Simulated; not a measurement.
## Nudged elastic band run: Cl4FH4SiTa

The input (input.yaml):

```yaml
crystal:
  periodic: [false, false, false]
  atoms:
    - { symbol: Ta, position_ang: [-0.544667, 1.094685, -0.299749] }
    - { symbol: F, position_ang: [1.228452, 1.691375, -0.167894] }
    - { symbol: Cl, position_ang: [-0.588107, 0.898491, 1.987809] }
    - { symbol: Cl, position_ang: [0.209297, -0.636359, -1.611329] }
    - { symbol: Cl, position_ang: [-1.095291, 3.100911, -1.26961] }
    - { symbol: Cl, position_ang: [-2.753941, 0.328422, -0.461063] }
    - { symbol: Si, position_ang: [1.912692, -3.586485, 1.805051] }
    - { symbol: H, position_ang: [1.389508, -4.729044, 1.020314] }
    - { symbol: H, position_ang: [3.194582, -3.130612, 1.22053] }
    - { symbol: H, position_ang: [2.126664, -4.00426, 3.210541] }
    - { symbol: H, position_ang: [0.93221, -2.474325, 1.768098] }
basis:
  gaussian: { orbitals: def2-SVP }
hamiltonian:
  xc: hf
neb:
  order_check: false
  images: 5
  f_tol: 0.05
  max_iterations: 60
  final_atoms:
    - { symbol: Ta, position_ang: [-0.37580546, -0.47480315, 0.20611969] }
    - { symbol: F, position_ang: [2.07815688, 0.17214397, 0.94210118] }
    - { symbol: Cl, position_ang: [-0.88338587, -0.17118945, 2.47584918] }
    - { symbol: Cl, position_ang: [0.6407227, -1.09257513, -1.81534203] }
    - { symbol: Cl, position_ang: [0.00970138, 1.8480372, -0.1559363] }
    - { symbol: Cl, position_ang: [-2.42139617, -1.34175384, -0.33374293] }
    - { symbol: Si, position_ang: [1.03515488, -2.56904927, 1.15437235] }
    - { symbol: H, position_ang: [0.08710741, -3.70509618, 1.0496898] }
    - { symbol: H, position_ang: [2.230246, -2.82187466, 0.32742344] }
    - { symbol: H, position_ang: [1.42305366, -2.35594053, 2.56151616] }
    - { symbol: H, position_ang: [2.18784359, 1.06490004, 0.79064746] }
  initial_path:
    images:
      - { positions_ang: [[-0.544667, 1.094685, -0.299749], [1.228452, 1.691375, -0.167894], [-0.588107, 0.898491, 1.987809], [0.209297, -0.636359, -1.611329], [-1.095291, 3.100911, -1.26961], [-2.753941, 0.328422, -0.461063], [1.912692, -3.586485, 1.805051], [1.389508, -4.729044, 1.020314], [3.194582, -3.130612, 1.22053], [2.126664, -4.00426, 3.210541], [0.93221, -2.474325, 1.768098]] }
      - { positions_ang: [[-0.36098653, 0.73822045, -0.18769709], [1.58100061, 1.13817407, -0.0881551], [-0.40244447, 0.5724858, 2.15983831], [0.15415407, -0.38087024, -1.88458049], [-1.14217391, 2.78688914, -0.81035321], [-2.24296461, -0.48614656, -0.33176618], [1.57317476, -3.16719104, 1.66895937], [0.95481401, -4.30900428, 1.00557012], [2.89475514, -2.94713095, 1.17096558], [1.66971511, -3.38284079, 3.08634206], [1.33235483, -2.00978658, 1.41357463]] }
      - { positions_ang: [[-0.17730607, 0.38175589, -0.07564518], [1.93354921, 0.58497314, -0.00841619], [-0.21678195, 0.2464806, 2.33186761], [0.09901114, -0.12538148, -2.15783197], [-1.18905683, 2.47286727, -0.35109643], [-1.73198822, -1.30071512, -0.20246936], [1.23365752, -2.74789709, 1.53286773], [0.52012003, -3.88896456, 0.99082624], [2.59492828, -2.7636499, 1.12140115], [1.21276621, -2.76142159, 2.96214312], [1.73249967, -1.54524816, 1.05905127]] }
      - { positions_ang: [[0.0063744, 0.02529134, 0.03640673], [2.28609782, 0.03177221, 0.07132271], [-0.03111942, -0.0795246, 2.50389692], [0.04386822, 0.13010728, -2.43108346], [-1.23593974, 2.15884541, 0.10816036], [-1.22101183, -2.11528368, -0.07317254], [0.89414028, -2.32860313, 1.3967761], [0.08542604, -3.46892484, 0.97608236], [2.29510143, -2.58016885, 1.07183673], [0.75581732, -2.14000238, 2.83794418], [2.1326445, -1.08070974, 0.7045279]] }
      - { positions_ang: [[-0.12101889, -0.14140682, 0.09297772], [2.21678417, 0.0785628, 0.3615822], [-0.31520824, -0.11007955, 2.49454767], [0.24281971, -0.27745353, -2.22583632], [-0.82072604, 2.05524268, 0.02012814], [-1.62113994, -1.8574404, -0.16002934], [0.94114515, -2.40875185, 1.31597485], [0.0859865, -3.54764862, 1.00061817], [2.27348295, -2.66073746, 0.82369896], [0.97822943, -2.21198177, 2.74580151], [2.1510442, -0.36550648, 0.73323442]] }
      - { positions_ang: [[-0.24841218, -0.30810499, 0.1495487], [2.14747053, 0.12535338, 0.65184169], [-0.59929705, -0.1406345, 2.48519843], [0.44177121, -0.68501433, -2.02058918], [-0.40551233, 1.95163994, -0.06790408], [-2.02126806, -1.59959712, -0.24688613], [0.98815001, -2.48890056, 1.2351736], [0.08654695, -3.6263724, 1.02515399], [2.25186448, -2.74130606, 0.5755612], [1.20064154, -2.28396115, 2.65365884], [2.16944389, 0.34969678, 0.76194094]] }
      - { positions_ang: [[-0.37580546, -0.47480315, 0.20611969], [2.07815688, 0.17214397, 0.94210118], [-0.88338587, -0.17118945, 2.47584918], [0.6407227, -1.09257513, -1.81534203], [0.00970138, 1.8480372, -0.1559363], [-2.42139617, -1.34175384, -0.33374293], [1.03515488, -2.56904927, 1.15437235], [0.08710741, -3.70509618, 1.0496898], [2.230246, -2.82187466, 0.32742344], [1.42305366, -2.35594053, 2.56151616], [2.18784359, 1.06490004, 0.79064746]] }
```

Command:

```bash
$ dft run input.yaml --threads 4 --pin off --max-ram 5120MiB --backend cpu --events-out ev --progress --plain --runs-dir out
```

Output, in part (warnings, iteration lines, the closing report on the highest movable image, with atoms numbered from 0):

```
NEB end point (image 0): max|allowed force component| = 1.939e-2 eV/Å (the criterion of neb.relax_end_points is 1.000e-2)
NEB end point (image 6): max|allowed force component| = 2.577e-2 eV/Å (the criterion of neb.relax_end_points is 1.000e-2)
NEB iter   1: max|band force component| = 1.266e3 eV/Å  barrier→ = 160.6656 eV  barrier← = 159.0471 eV  Δτ_max = 0.2000 Å  (378 SCF iters)
NEB iter   2: max|band force component| = 2.225e2 eV/Å  barrier→ = 35.8847 eV  barrier← = 34.2663 eV  Δτ_max = 0.2000 Å  (254 SCF iters)
NEB iter   3: max|band force component| = 1.424e2 eV/Å  barrier→ = 24.4964 eV  barrier← = 22.8779 eV  Δτ_max = 0.2000 Å  (234 SCF iters)
NEB iter   4: max|band force component| = 8.043e1 eV/Å  barrier→ = 11.4834 eV  barrier← = 9.8649 eV  Δτ_max = 0.2000 Å  (229 SCF iters)
NEB iter   5: max|band force component| = 5.039e1 eV/Å  barrier→ = 6.9048 eV  barrier← = 5.2864 eV  Δτ_max = 0.2000 Å  (226 SCF iters)
NEB iter   6: max|band force component| = 7.953e0 eV/Å  barrier→ = 5.0358 eV  barrier← = 3.4174 eV  Δτ_max = 0.1019 Å  (216 SCF iters)
NEB iter   7: max|band force component| = 6.726e0 eV/Å  barrier→ = 4.2704 eV  barrier← = 2.6519 eV  Δτ_max = 0.0501 Å  (209 SCF iters)
NEB iter   8: max|band force component| = 5.128e0 eV/Å  barrier→ = 3.6164 eV  barrier← = 1.9979 eV  Δτ_max = 0.0250 Å  (214 SCF iters)
NEB iter   9: max|band force component| = 4.712e0 eV/Å  barrier→ = 3.4378 eV  barrier← = 1.8193 eV  Δτ_max = 0.0501 Å  (212 SCF iters)
NEB iter  10: max|band force component| = 2.620e0 eV/Å  barrier→ = 2.7971 eV  barrier← = 1.1787 eV  Δτ_max = 0.1006 Å  (212 SCF iters)
NEB iter  11: max|band force component| = 2.080e0 eV/Å  barrier→ = 2.2998 eV  barrier← = 0.6814 eV  Δτ_max = 0.2000 Å  (220 SCF iters)
NEB iter  12: max|band force component| = 1.512e0 eV/Å  barrier→ = 2.2616 eV  barrier← = 0.6431 eV  Δτ_max = 0.2000 Å  (217 SCF iters)
NEB iter  13: max|band force component| = 9.224e-1 eV/Å  barrier→ = 2.2750 eV  barrier← = 0.6566 eV  Δτ_max = 0.1997 Å  (214 SCF iters)
NEB iter  14: max|band force component| = 7.065e-1 eV/Å  barrier→ = 2.3177 eV  barrier← = 0.6993 eV  Δτ_max = 0.2000 Å  (213 SCF iters)
NEB iter  15: max|band force component| = 1.238e0 eV/Å  barrier→ = 2.1573 eV  barrier← = 0.5388 eV  Δτ_max = 0.1004 Å  (211 SCF iters)
NEB iter  16: max|band force component| = 8.872e-1 eV/Å  barrier→ = 2.1077 eV  barrier← = 0.4892 eV  Δτ_max = 0.1003 Å  (211 SCF iters)
NEB iter  17: max|band force component| = 6.339e-1 eV/Å  barrier→ = 2.0682 eV  barrier← = 0.4497 eV  Δτ_max = 0.1004 Å  (209 SCF iters)
NEB iter  18: max|band force component| = 3.193e-1 eV/Å  barrier→ = 2.0304 eV  barrier← = 0.4119 eV  CI = image 4  Δτ_max = 0.0997 Å  (207 SCF iters)
NEB iter  19: max|band force component| = 4.276e-1 eV/Å  barrier→ = 2.0040 eV  barrier← = 0.3855 eV  CI = image 4  Δτ_max = 0.0508 Å  (208 SCF iters)
NEB iter  20: max|band force component| = 5.287e-1 eV/Å  barrier→ = 1.9937 eV  barrier← = 0.3752 eV  CI = image 4  Δτ_max = 0.0500 Å  (213 SCF iters)
NEB iter  21: max|band force component| = 6.247e-1 eV/Å  barrier→ = 1.9831 eV  barrier← = 0.3646 eV  CI = image 4  Δτ_max = 0.1005 Å  (207 SCF iters)
NEB iter  22: max|band force component| = 9.394e-1 eV/Å  barrier→ = 1.9685 eV  barrier← = 0.3500 eV  CI = image 4  Δτ_max = 0.0501 Å  (208 SCF iters)
NEB iter  23: max|band force component| = 9.311e-1 eV/Å  barrier→ = 1.9559 eV  barrier← = 0.3374 eV  CI = image 4  Δτ_max = 0.0992 Å  (211 SCF iters)
NEB iter  24: max|band force component| = 1.003e0 eV/Å  barrier→ = 1.9426 eV  barrier← = 0.3241 eV  CI = image 4  Δτ_max = 0.1941 Å  (209 SCF iters)
NEB iter  25: max|band force component| = 1.170e0 eV/Å  barrier→ = 1.9246 eV  barrier← = 0.3061 eV  CI = image 4  Δτ_max = 0.1962 Å  (212 SCF iters)
NEB iter  26: max|band force component| = 1.290e0 eV/Å  barrier→ = 1.9347 eV  barrier← = 0.3162 eV  CI = image 4  Δτ_max = 0.1998 Å  (205 SCF iters)
NEB iter  27: max|band force component| = 1.742e0 eV/Å  barrier→ = 2.0254 eV  barrier← = 0.4069 eV  CI = image 4  Δτ_max = 0.1989 Å  (208 SCF iters)
NEB iter  28: max|band force component| = 1.720e0 eV/Å  barrier→ = 2.0786 eV  barrier← = 0.4602 eV  CI = image 4  Δτ_max = 0.2000 Å  (207 SCF iters)
NEB iter  29: max|band force component| = 2.822e0 eV/Å  barrier→ = 2.3810 eV  barrier← = 0.7625 eV  CI = image 4  Δτ_max = 0.2000 Å  (208 SCF iters)
NEB iter  30: max|band force component| = 1.658e0 eV/Å  barrier→ = 2.5335 eV  barrier← = 0.9151 eV  CI = image 4  Δτ_max = 0.2000 Å  (208 SCF iters)
NEB iter  31: max|band force component| = 1.449e0 eV/Å  barrier→ = 2.9362 eV  barrier← = 1.3177 eV  CI = image 4  Δτ_max = 0.2000 Å  (212 SCF iters)
NEB iter  32: max|band force component| = 1.816e0 eV/Å  barrier→ = 3.3236 eV  barrier← = 1.7051 eV  CI = image 4  Δτ_max = 0.0991 Å  (211 SCF iters)
NEB iter  33: max|band force component| = 9.766e-1 eV/Å  barrier→ = 3.1061 eV  barrier← = 1.4876 eV  CI = image 4  Δτ_max = 0.0998 Å  (213 SCF iters)
NEB iter  34: max|band force component| = 7.993e-1 eV/Å  barrier→ = 2.9419 eV  barrier← = 1.3234 eV  CI = image 4  Δτ_max = 0.1718 Å  (209 SCF iters)
NEB iter  35: max|band force component| = 5.708e-1 eV/Å  barrier→ = 2.7770 eV  barrier← = 1.1585 eV  CI = image 4  Δτ_max = 0.1785 Å  (205 SCF iters)
NEB iter  36: max|band force component| = 4.652e-1 eV/Å  barrier→ = 2.6870 eV  barrier← = 1.0686 eV  CI = image 4  Δτ_max = 0.1971 Å  (206 SCF iters)
NEB iter  37: max|band force component| = 7.209e-1 eV/Å  barrier→ = 2.6514 eV  barrier← = 1.0330 eV  CI = image 4  Δτ_max = 0.0984 Å  (209 SCF iters)
NEB iter  38: max|band force component| = 2.760e-1 eV/Å  barrier→ = 2.6499 eV  barrier← = 1.0315 eV  CI = image 4  Δτ_max = 0.0789 Å  (209 SCF iters)
NEB iter  39: max|band force component| = 2.037e-1 eV/Å  barrier→ = 2.6326 eV  barrier← = 1.0141 eV  CI = image 4  Δτ_max = 0.0467 Å  (200 SCF iters)
NEB iter  40: max|band force component| = 1.402e-1 eV/Å  barrier→ = 2.6225 eV  barrier← = 1.0040 eV  CI = image 4  Δτ_max = 0.1047 Å  (211 SCF iters)
NEB iter  41: max|band force component| = 1.049e-1 eV/Å  barrier→ = 2.6103 eV  barrier← = 0.9918 eV  CI = image 4  Δτ_max = 0.1042 Å  (205 SCF iters)
NEB iter  42: max|band force component| = 9.169e-2 eV/Å  barrier→ = 2.6034 eV  barrier← = 0.9849 eV  CI = image 4  Δτ_max = 0.1124 Å  (209 SCF iters)
NEB iter  43: max|band force component| = 9.179e-2 eV/Å  barrier→ = 2.5986 eV  barrier← = 0.9802 eV  CI = image 4  Δτ_max = 0.1355 Å  (207 SCF iters)
NEB iter  44: max|band force component| = 2.002e-1 eV/Å  barrier→ = 2.5929 eV  barrier← = 0.9745 eV  CI = image 4  Δτ_max = 0.0611 Å  (208 SCF iters)
NEB iter  45: max|band force component| = 1.657e-1 eV/Å  barrier→ = 2.5942 eV  barrier← = 0.9758 eV  CI = image 4  Δτ_max = 0.0679 Å  (198 SCF iters)
NEB iter  46: max|band force component| = 3.369e-1 eV/Å  barrier→ = 2.5942 eV  barrier← = 0.9757 eV  CI = image 4  Δτ_max = 0.0340 Å  (207 SCF iters)
NEB iter  47: max|band force component| = 7.613e-2 eV/Å  barrier→ = 2.5914 eV  barrier← = 0.9729 eV  CI = image 4  Δτ_max = 0.0680 Å  (212 SCF iters)
NEB iter  48: max|band force component| = 1.977e-1 eV/Å  barrier→ = 2.5911 eV  barrier← = 0.9727 eV  CI = image 4  Δτ_max = 0.0299 Å  (209 SCF iters)
NEB iter  49: max|band force component| = 2.208e-2 eV/Å  barrier→ = 2.5910 eV  barrier← = 0.9725 eV  CI = image 4  Δτ_max = 0.0000 Å  (408 SCF iters)
Total energy: -62164.88235348 eV, -2284.5172896198 hartree
Atom 0 at    -0.316262    -0.134560     0.306158 Å, force     0.000415     0.000513     0.004941 eV/Å
Atom 1 at     1.743291     0.106038     0.445208 Å, force     0.001085    -0.001530    -0.000868 eV/Å
Atom 2 at    -0.340461     0.276098     2.628016 Å, force    -0.000910     0.000348    -0.006201 eV/Å
Atom 3 at     0.116759    -1.026012    -1.833612 Å, force     0.001114    -0.006341    -0.001815 eV/Å
Atom 4 at    -0.397991     2.102758    -0.359563 Å, force    -0.001981    -0.003345     0.005853 eV/Å
Atom 5 at    -2.468598    -0.951580     0.322658 Å, force    -0.004884     0.006548     0.000553 eV/Å
Atom 6 at     0.905672    -2.459496     1.107464 Å, force     0.023135     0.000217    -0.005048 eV/Å
Atom 7 at     1.163127    -3.600921     0.205963 Å, force    -0.006781     0.000021    -0.000181 eV/Å
Atom 8 at     2.449166    -1.852229     1.069017 Å, force     0.002774     0.019230    -0.004060 eV/Å
Atom 9 at     0.952079    -2.917783     2.510807 Å, force    -0.010059    -0.000381     0.001068 eV/Å
Atom 10 at     2.204617    -0.989514     0.800583 Å, force    -0.003908    -0.015279     0.005757 eV/Å
Dipole moment:     0.340762    -0.696920     0.238214 e Å
```

The run converged. Neighbouring images differ by up to 2.5 eV, so the band resolves the path poorly. A vibrational analysis at the climbing image gives one clearly imaginary mode, 1234i cm⁻¹: a first-order saddle point. The orbitals stay closed-shell, which can raise the energy where a bond breaks towards radicals; this wasn't checked here.

Final band (atoms are numbered from 1 in the order of the input):

```tsv
image	path coordinate (Å)	energy (kJ/mol)	Ta1–F2 (Å)	Si7–H11 (Å)	Ta1–Si7 (Å)
0	0.00	0.0	1.88	1.48	5.69
1	2.46	0.1	1.87	1.48	5.63
2	4.93	6.1	1.85	1.48	5.11
3	7.39	11.2	1.87	1.49	3.87
4	9.85	250.0	2.08	1.99	2.75
5	11.64	169.8	2.69	3.02	2.71
6	13.42	156.2	2.64	3.83	2.70
```

Time of the run: 12 min on 4 threads of Arm Neoverse V1, with other jobs on the host, peak memory 0.5 GiB.
